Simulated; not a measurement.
The same path of CH₄AsFS (8 atoms, charge 0, multiplicity 1) was run twice with different band settings. The coordinate that changes most is the height of As4 over the plane of its neighbours.

The calculation used RKS B3LYP-D4/def2-SVP.

Relaxed end points:

```xyz
8
Properties=species:S:1:pos:R:3
F -0.993 0.904 0.605
C 0.139 0.417 -0.005
S 1.421 -0.036 1.201
As -0.248 -1.197 -1.147
H 0.527 1.202 -0.674
H 1.738 1.229 1.568
H -0.906 -1.957 0.005
H -1.586 -0.619 -1.610
```

```xyz
8
Properties=species:S:1:pos:R:3
F -0.980 1.137 1.010
C -0.126 0.568 0.087
S 1.321 -0.185 0.875
As -1.205 -0.776 -0.955
H 0.196 1.359 -0.610
H 1.893 0.973 1.294
H -0.985 -1.903 0.056
H -0.021 -1.228 -1.813
```

Common settings: movable images 5; climbing image yes; spring 5.0 eV/Å²; start path through a guess of the saddle point; force threshold 0.05 eV/Å; iteration limit 60; end points relaxed.

| run | optimiser | largest step |
| --- | --- | --- |
| 1 | quadratic models (default) | default |
| 2 | lbfgs | 0.5 Å |

What does each run give, and how far can it be trusted?

Run 1: converged after 10 iterations, highest image 1.843 eV above the first end. Neighbouring images differ by up to 1.5 eV, so the band resolves the path poorly. A vibrational analysis at the climbing image gives one clearly imaginary mode, 940i cm⁻¹: a first-order saddle point.
Run 2: converged after 31 iterations, highest image 1.852 eV above the first end. Neighbouring images differ by up to 1.6 eV, so the band resolves the path poorly. The order of the point at the top wasn't checked.

Wall time of the runs: B3LYP-D4/def2-SVP relaxation (2 runs, 8 atoms), 14 to 22 s each; B3LYP-D4/def2-SVP vibrational analysis, 46 s; B3LYP-D4/def2-SVP path search (2 runs, 8 atoms), 77 s to 3.5 min each. They ran on 2 threads of Intel Xeon Gold 6455B (Sapphire Rapids). The times give a sense of scale, and aren't a controlled comparison. The hosts were shared with other jobs. The program was a development build.
